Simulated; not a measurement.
Nudged elastic band run: CH₇ClGe

The input (input.yaml):

```yaml
crystal:
  periodic: [false, false, false]
  atoms:
    - { symbol: Ge, position_ang: [-0.381258, -0.078302, -1.007627] }
    - { symbol: C, position_ang: [0.160846, -1.169648, 0.512957] }
    - { symbol: H, position_ang: [-1.794949, 0.496279, -0.808572] }
    - { symbol: H, position_ang: [0.595225, 1.116157, -1.165048] }
    - { symbol: H, position_ang: [-0.339393, -0.878598, -2.322975] }
    - { symbol: H, position_ang: [0.639841, 2.198553, 0.568977] }
    - { symbol: Cl, position_ang: [0.322337, 2.455389, 1.793478] }
    - { symbol: H, position_ang: [-0.558298, -1.985625, 0.673112] }
    - { symbol: H, position_ang: [1.154423, -1.606367, 0.337302] }
    - { symbol: H, position_ang: [0.201228, -0.547838, 1.418498] }
basis:
  gaussian: { orbitals: def2-SVP }
hamiltonian:
  xc: pbe0
  dispersion: d4
neb:
  order_check: false
  images: 7
  f_tol: 0.05
  max_iterations: 60
  final_atoms:
    - { symbol: Ge, position_ang: [-0.45401113, 1.17339221, -1.48639502] }
    - { symbol: C, position_ang: [0.3915443, -1.26897823, 1.37331318] }
    - { symbol: H, position_ang: [-1.75792442, 0.58987244, -0.92821923] }
    - { symbol: H, position_ang: [-0.71512706, 2.06523271, -2.7078185] }
    - { symbol: H, position_ang: [0.57388796, 0.07875178, -1.79743819] }
    - { symbol: H, position_ang: [0.55326196, -0.18320182, 1.40354806] }
    - { symbol: Cl, position_ang: [0.39683685, 2.44396432, 0.04999604] }
    - { symbol: H, position_ang: [-0.59171946, -1.48501438, 0.93344697] }
    - { symbol: H, position_ang: [1.17570339, -1.74079908, 0.76606666] }
    - { symbol: H, position_ang: [0.42754961, -1.67321995, 2.39360205] }
  initial_path:
    images:
      - { positions_ang: [[-0.381258, -0.078302, -1.007627], [0.160846, -1.169648, 0.512957], [-1.794949, 0.496279, -0.808572], [0.595225, 1.116157, -1.165048], [-0.339393, -0.878598, -2.322975], [0.639841, 2.198553, 0.568977], [0.322337, 2.455389, 1.793478], [-0.558298, -1.985625, 0.673112], [1.154423, -1.606367, 0.337302], [0.201228, -0.547838, 1.418498]] }
      - { positions_ang: [[-0.36635852, 0.06174281, -0.99533921], [0.19936511, -1.09942691, 0.57280879], [-1.7843262, 0.60256829, -0.83049104], [0.6239122, 1.16863654, -1.28547875], [-0.34218219, -0.8641431, -2.19010414], [0.5295263, 1.77071204, 0.65968303], [0.24545937, 2.39954534, 1.57813936], [-0.55812673, -1.87088222, 0.66656112], [1.15611697, -1.53062616, 0.30686104], [0.2966157, -0.63812663, 1.5174618]] }
      - { positions_ang: [[-0.35145904, 0.20178762, -0.98305142], [0.23788421, -1.02920582, 0.63266058], [-1.7737034, 0.70885759, -0.85241009], [0.6525994, 1.22111608, -1.4059095], [-0.34497139, -0.84968821, -2.05723329], [0.4192116, 1.34287108, 0.75038906], [0.16858174, 2.34370167, 1.36280072], [-0.55795547, -1.75613944, 0.66001024], [1.15781095, -1.45488532, 0.27642008], [0.3920034, -0.72841526, 1.61642561]] }
      - { positions_ang: [[-0.33655957, 0.34183243, -0.97076362], [0.27640332, -0.95898473, 0.69251237], [-1.7630806, 0.81514688, -0.87432913], [0.68128661, 1.27359561, -1.52634026], [-0.34776058, -0.83523331, -1.92436243], [0.30889689, 0.91503012, 0.84109509], [0.09170411, 2.28785801, 1.14746209], [-0.5577842, -1.64139666, 0.65345936], [1.15950492, -1.37914448, 0.24597912], [0.4873911, -0.81870388, 1.71538941]] }
      - { positions_ang: [[-0.32166009, 0.48187725, -0.95847583], [0.31492242, -0.88876365, 0.75236416], [-1.7524578, 0.92143618, -0.89624817], [0.70997381, 1.32607515, -1.64677101], [-0.35054978, -0.82077841, -1.79149158], [0.19858219, 0.48718916, 0.93180113], [0.01482648, 2.23201435, 0.93212345], [-0.55761294, -1.52665388, 0.64690848], [1.1611989, -1.30340363, 0.21553816], [0.5827788, -0.90899251, 1.81435322]] }
      - { positions_ang: [[-0.35474785, 0.65475599, -1.09045563], [0.33407789, -0.98381729, 0.90760141], [-1.75382446, 0.83854524, -0.90424094], [0.35369859, 1.51086454, -1.91203288], [-0.11944034, -0.59589586, -1.79297823], [0.28725213, 0.31959142, 1.04973786], [0.11032907, 2.28500184, 0.7115916], [-0.56613957, -1.51624401, 0.7185431], [1.16482502, -1.4127525, 0.35317029], [0.5439715, -1.10004937, 1.95916543]] }
      - { positions_ang: [[-0.38783561, 0.82763473, -1.22243543], [0.35323336, -1.07887094, 1.06283867], [-1.75519111, 0.75565431, -0.9122337], [-0.00257663, 1.69565393, -2.17729476], [0.11166909, -0.37101332, -1.79446489], [0.37592208, 0.15199367, 1.16767459], [0.20583167, 2.33798933, 0.49105974], [-0.5746662, -1.50583413, 0.79017772], [1.16845114, -1.52210136, 0.49080241], [0.5051642, -1.29110623, 2.10397763]] }
      - { positions_ang: [[-0.42092337, 1.00051347, -1.35441522], [0.37238883, -1.17392459, 1.21807592], [-1.75655777, 0.67276337, -0.92022647], [-0.35885185, 1.88044332, -2.44255663], [0.34277853, -0.14613077, -1.79595154], [0.46459202, -0.01560407, 1.28561132], [0.30133426, 2.39097683, 0.27052789], [-0.58319283, -1.49542426, 0.86181235], [1.17207727, -1.63145022, 0.62843453], [0.46635691, -1.48216309, 2.24878984]] }
      - { positions_ang: [[-0.45401113, 1.17339221, -1.48639502], [0.3915443, -1.26897823, 1.37331318], [-1.75792442, 0.58987244, -0.92821923], [-0.71512706, 2.06523271, -2.7078185], [0.57388796, 0.07875178, -1.79743819], [0.55326196, -0.18320182, 1.40354806], [0.39683685, 2.44396432, 0.04999604], [-0.59171946, -1.48501438, 0.93344697], [1.17570339, -1.74079908, 0.76606666], [0.42754961, -1.67321995, 2.39360205]] }
```

Run as:

```bash
$ dft run input.yaml --threads 2 --pin off --max-ram 3072MiB --backend cpu --events-out ev --progress --plain --runs-dir out
```

Output, in part (warnings, iteration lines, the closing report on the highest movable image, with atoms numbered from 0):

```
NEB end point (image 0): max|allowed force component| = 1.898e-2 eV/Å (the criterion of neb.relax_end_points is 1.000e-2)
NEB end point (image 8): max|allowed force component| = 1.559e-3 eV/Å (the criterion of neb.relax_end_points is 1.000e-2)
NEB iter   1: max|band force component| = 5.088e0 eV/Å  barrier→ = 2.1047 eV  barrier← = 2.9902 eV  Δτ_max = 0.2000 Å  (220 SCF iters)
NEB iter   2: max|band force component| = 2.086e0 eV/Å  barrier→ = 1.8545 eV  barrier← = 2.7400 eV  Δτ_max = 0.2000 Å  (192 SCF iters)
NEB iter   3: max|band force component| = 2.666e0 eV/Å  barrier→ = 1.6976 eV  barrier← = 2.5831 eV  Δτ_max = 0.0998 Å  (191 SCF iters)
NEB iter   4: max|band force component| = 5.953e-1 eV/Å  barrier→ = 1.5671 eV  barrier← = 2.4526 eV  Δτ_max = 0.1154 Å  (188 SCF iters)
NEB iter   5: max|band force component| = 6.076e-1 eV/Å  barrier→ = 1.4182 eV  barrier← = 2.3037 eV  Δτ_max = 0.0521 Å  (181 SCF iters)
NEB iter   6: max|band force component| = 1.341e0 eV/Å  barrier→ = 1.3436 eV  barrier← = 2.2291 eV  CI = image 4  Δτ_max = 0.0578 Å  (180 SCF iters)
NEB iter   7: max|band force component| = 7.327e-1 eV/Å  barrier→ = 1.4987 eV  barrier← = 2.3843 eV  CI = image 4  Δτ_max = 0.1182 Å  (178 SCF iters)
NEB iter   8: max|band force component| = 4.796e-1 eV/Å  barrier→ = 1.7957 eV  barrier← = 2.6813 eV  CI = image 4  Δτ_max = 0.1159 Å  (183 SCF iters)
NEB iter   9: max|band force component| = 2.714e-1 eV/Å  barrier→ = 1.8028 eV  barrier← = 2.6883 eV  CI = image 4  Δτ_max = 0.1038 Å  (181 SCF iters)
NEB iter  10: max|band force component| = 1.765e-1 eV/Å  barrier→ = 1.7992 eV  barrier← = 2.6847 eV  CI = image 4  Δτ_max = 0.0815 Å  (181 SCF iters)
NEB iter  11: max|band force component| = 2.252e-1 eV/Å  barrier→ = 1.7961 eV  barrier← = 2.6816 eV  CI = image 4  Δτ_max = 0.0408 Å  (185 SCF iters)
NEB iter  12: max|band force component| = 1.540e-1 eV/Å  barrier→ = 1.7931 eV  barrier← = 2.6786 eV  CI = image 4  Δτ_max = 0.0411 Å  (173 SCF iters)
NEB iter  13: max|band force component| = 1.318e-1 eV/Å  barrier→ = 1.7912 eV  barrier← = 2.6767 eV  CI = image 4  Δτ_max = 0.0409 Å  (173 SCF iters)
NEB iter  14: max|band force component| = 6.654e-2 eV/Å  barrier→ = 1.7906 eV  barrier← = 2.6761 eV  CI = image 4  Δτ_max = 0.0408 Å  (181 SCF iters)
NEB iter  15: max|band force component| = 5.653e-2 eV/Å  barrier→ = 1.7904 eV  barrier← = 2.6759 eV  CI = image 4  Δτ_max = 0.0409 Å  (167 SCF iters)
NEB iter  16: max|band force component| = 5.487e-2 eV/Å  barrier→ = 1.7903 eV  barrier← = 2.6758 eV  CI = image 4  Δτ_max = 0.0408 Å  (167 SCF iters)
NEB iter  17: max|band force component| = 4.575e-2 eV/Å  barrier→ = 1.7903 eV  barrier← = 2.6758 eV  CI = image 4  Δτ_max = 0.0000 Å  (328 SCF iters)
Total energy: -70165.82782738 eV, -2578.5466125498 hartree
Atom 0 at    -0.338856     0.462094    -0.994771 Å, force    -0.003661     0.003592    -0.004268 eV/Å
Atom 1 at     0.316235    -0.844805     0.724411 Å, force     0.000175    -0.011624    -0.007026 eV/Å
Atom 2 at    -1.779892     0.954018    -0.903051 Å, force     0.000424    -0.001512    -0.000710 eV/Å
Atom 3 at     0.780512     1.295499    -1.610636 Å, force    -0.000432     0.000622     0.000191 eV/Å
Atom 4 at    -0.373245    -0.890801    -1.770135 Å, force     0.001296     0.001015    -0.000785 eV/Å
Atom 5 at     0.183295     0.397629     0.848748 Å, force    -0.005205     0.012634     0.009701 eV/Å
Atom 6 at     0.001766     2.146445     1.066058 Å, force     0.002000    -0.001295    -0.004468 eV/Å
Atom 7 at    -0.564665    -1.495517     0.664493 Å, force    -0.001463     0.001256    -0.000361 eV/Å
Atom 8 at     1.176822    -1.257994     0.184353 Å, force     0.000890    -0.001978     0.003225 eV/Å
Atom 9 at     0.598032    -0.766568     1.790632 Å, force     0.005975    -0.002710     0.004500 eV/Å
Dipole moment:     0.013860    -0.845251    -0.366397 e Å
```

The forces met the threshold. Neighbouring images differ by up to 1.6 eV, so the band resolves the path poorly. A vibrational analysis at the climbing image gives one clearly imaginary mode, 693i cm⁻¹: a first-order saddle point. The orbitals stay closed-shell, which can raise the energy where a bond breaks towards radicals; this wasn't checked here.

Final band (atoms are numbered from 1 in the order of the input):

| image | path coordinate (Å) | energy (eV) | Ge1–C2 (Å) | H6–Cl7 (Å) | Ge1–Cl7 (Å) |
| --- | --- | --- | --- | --- | --- |
| 0 | 0.00 | 0.00 | 1.95 | 1.29 | 3.84 |
| 1 | 0.80 | 0.04 | 1.95 | 1.29 | 3.82 |
| 2 | 1.59 | 0.13 | 1.97 | 1.29 | 3.60 |
| 3 | 2.39 | 0.58 | 2.02 | 1.33 | 3.06 |
| 4 | 3.19 | 1.79 | 2.26 | 1.77 | 2.68 |
| 5 | 4.36 | 0.18 | 2.95 | 2.12 | 2.25 |
| 6 | 5.53 | -0.78 | 3.61 | 2.50 | 2.17 |
| 7 | 6.70 | -0.88 | 4.05 | 2.92 | 2.17 |
| 8 | 7.88 | -0.89 | 3.85 | 2.96 | 2.17 |

Run time: 5 min on 2 threads of Arm Neoverse V1, on a shared host, peak memory 0.22 GiB.
